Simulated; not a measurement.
Minus the highest occupied eigenvalue as an estimate of the ionisation energy, Cf80+ to Cf97+. The LB94 potential has the -1/r tail that LDA and GGA lack but no energy functional. Calculated with a radial shooting solver on a logarithmic mesh with Libxc functionals: scalar-relativistic Kohn-Sham, LB94 model potential, spin-polarised, spherical densities, finite nucleus; open shells are filled with parallel spins first (spin-orbit coupling, left out, can overturn this in heavy ions); Fermi nuclear charge, rms radius 5.84 fm (estimated from 0.836 A^(1/3) + 0.57 fm).

species  configuration     HOMO  -e(HOMO) (eV)  <r> (bohr)  IE, NIST (eV)    kind
Cf80+             [Ar]       3p        11655.3       0.131          11300  theory
Cf81+     [Ne] 3s2 3p5  3p down        11832.8       0.130          11470  theory
Cf82+     [Ne] 3s2 3p4  3p down        12010.7       0.130          11650  theory
Cf83+     [Ne] 3s2 3p3    3p up        12215.5       0.129          11820  theory
Cf84+     [Ne] 3s2 3p2    3p up        12395.9       0.129          13450  theory
Cf85+     [Ne] 3s2 3p1    3p up        12576.8       0.128          13660  theory
Cf86+         [Ne] 3s2       3s        14162.1       0.125          14080  theory
Cf87+         [Ne] 3s1    3s up        14357.2       0.125          14280  theory
Cf88+             [Ne]       2p          30315      0.0485          29000  theory
Cf89+     [He] 2s2 2p5  2p down          30790      0.0483          29500  theory
Cf90+     [He] 2s2 2p4  2p down          31261      0.0480          30000  theory
Cf91+     [He] 2s2 2p3    2p up          31845      0.0478          30500  theory
Cf92+     [He] 2s2 2p2    2p up          32331      0.0475          36500  theory
Cf93+     [He] 2s2 2p1    2p up          32813      0.0473          37100  theory
Cf94+         [He] 2s2       2s          38064      0.0503          37900  theory
Cf95+         [He] 2s1    2s up          38559      0.0501          38444  theory
Cf96+             [He]       1s         151121      0.0123         150593  theory
Cf97+              1s1    1s up         153249      0.0123         153124  theory

Reference values: NIST Atomic Spectra Database (exp. = measured, semi-emp. = semi-empirical, theory = theoretical value adopted there). Open shells are spherical and high-spin; term and fine-structure splittings are not resolved. Spin-orbit splitting is averaged out at the scalar-relativistic level.

Cost: 18 timed runs behind this took 0.04 to 0.17 s of wall time each (median 0.11 s), on one thread (processor not recorded).
